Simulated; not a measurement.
The numbers below are computed, except where a source is named.
Task: Neutral copernicium, [Rn] 5f14 6d10 7s2. Level of theory: non-relativistic Kohn-Sham, r2SCAN, spin-polarised, spherical densities, point nucleus; meta-GGA in the generalised Kohn-Sham scheme (a radial shooting solver on a logarithmic mesh with Libxc functionals). Every spin shell is full or empty, so the densities are truly spherical. Functionals are evaluated on that one density, not self-consistently. Rank these exchange functionals by their error against the exact value of the orbitals, and give that value: LDA, PBE, RPBE, PW91, PW86, SOGGA, SCAN, Tao-Mo, TASK, MVS.

Result: Exact: -595.326 hartree. From best to worst, with 100 (|E| - |E exact|)/|E exact| (equal figures are ties): PW91 0.00, MVS +0.01, SCAN -0.06, RPBE -0.27, PBE -0.36, PW86 -0.53, Tao-Mo -0.85, SOGGA -1.61, TASK -1.62, LDA -3.29.

Time and hardware: the run behind this took 0.54 s of wall time on one thread of Arm Neoverse N1. The host was shared, so the time is rough.
